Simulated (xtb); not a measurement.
F$_{3}$Lu (SMILES [F][Lu]([F])[F]), singlet, geometry from GFN2-xTB (such geometries of metal compounds can be far from the true shape); GFN2-xTB run with xtb 6.7.1.

A correct input:

Input for xtb:
```
$ xtb mol.xyz --gfn 2 --chrg 0 --uhf 0 --json

# file mol.xyz
4

Lu     0.00000000    -0.00000000     0.00000000
F     -1.59775730    -0.97463938     0.04652633
F      0.01247464     1.74527346    -0.67733296
F      1.58528266    -0.77063408     0.63080664
```

It converges to -15.41021 Eh.

Edit:
```diff
-$ xtb mol.xyz --gfn 2 --chrg 0 --uhf 0 --json
+$ xtb mol.xyz --gfn 3 --chrg 0 --uhf 0 --json
```

Task: Predict the outcome of the edited job.

Result: --gfn 3 names no method. The program accepts it and gives the same energy as the correct input, -15.41021 Eh, so here the slip does no harm.

Edit:
```diff
-F     -1.59775730    -0.97463938     0.04652633
-F      0.01247464     1.74527346    -0.67733296
-F      1.58528266    -0.77063408     0.63080664
+F    -3.01932371   -1.84180150    0.08792202
+F     0.02357365    3.29808885   -1.27997379
+F     2.99575006   -1.45628735    1.19205179
```

Task: What does the program do after this edit?

Result: Coordinates in bohr were typed where the program reads ångström. The run ends without an error, but with the wrong result: -15.03831 Eh against -15.41021 Eh for the correct input (233.4 kcal/mol). Signs: gap 0.34 eV in place of 4.15 eV; gradient norm 0.076 Eh/bohr in place of 0.000 Eh/bohr.

Edit:
```diff
-$ xtb mol.xyz --gfn 2 --chrg 0 --uhf 0 --json
+$ xtb mol.xyz --gfn 2 --chrg 0 --uhf 0 --solvent --json
```

Task: Predict the outcome of the edited job.

Result: An option is misspelt. The program ignores the option; the run is otherwise unchanged.

Edit:
```diff
 # file mol.xyz
-4
+3
```

Task: What happens when this is run?

Result: The first line of the XYZ file counts one atom too few. The run ends without an error, but with the wrong result: -10.54404 Eh against -15.41021 Eh for the correct input (4.87 Eh). Signs: gap 2.23 eV in place of 4.15 eV; gradient norm 0.025 Eh/bohr in place of 0.000 Eh/bohr.
